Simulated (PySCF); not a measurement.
Ground-state electric properties of a mixed set of molecules.

All values: CAM-B3LYP/def2-SVPD (PySCF) at GFN2-xTB geometries, gas phase, one conformer each. Core orbitals are frozen in the response; Δα² is half the sum of the squared differences of the principal polarisabilities.

(1) Rank by HOMO–LUMO gap, lowest first.
A. `C#CCC(=C)C(F)=C(F)F`
B. `C=C(F)C(=C)C#CC(F)F`
C. `C=C1C=CC(C(F)(F)F)=C1`

Results:

(1) C (6.88 eV), B (7.73 eV), A (8.26 eV).

All values together:

```
                     SMILES    formula  μ (D)  HOMO (eV)  LUMO (eV)  α (Å³)  Δα (Å³)  electrons  α per electron (Å³)
      C=C1C=CC(C(F)(F)F)=C1     C7H5F3   3.86      -8.38      -1.49   12.58     8.95         74                0.170
        C=C(F)C(=C)C#CC(F)F     C7H5F3   1.89      -8.65      -0.92   13.30     8.17         74                0.180
[H]/N=C/C(C)=C\[SiH2][SiH3]  C4H11NSi2   4.17      -8.29      -0.65   16.97     8.55         70                0.242
        C#CCC(=C)C(F)=C(F)F     C7H5F3   1.98      -8.39      -0.13   12.56     5.74         74                0.170
```

Conformers: `[CH2:1]=[C:2]([F:3])[C:4](=[CH2:5])[C:6]#[C:7][CH:8]([F:9])[F:10]` with C1–C2–C4–C5 179°; `[H]/[N:4]=[CH:3]/[C:2]([CH3:1])=[CH:5]\[SiH2:6][SiH3:7]` with C1–C2–C3–N4 180°, C2–C5–Si6–Si7 -179°; `[CH:1]#[C:2][CH2:3][C:4](=[CH2:5])[C:6]([F:7])=[C:8]([F:9])[F:10]` with C2–C3–C4–C5 -112°, C3–C4–C6–F7 -171°.

Cost: 4 timed runs behind this (TDDFT CAM-B3LYP/def2-SVPD; inputs of 15 to 18 atoms) took 66 s to 2.4 min of wall time each, on one thread of Arm Neoverse N1 or Arm Neoverse V1 (where recorded). Some hosts were shared with other jobs.
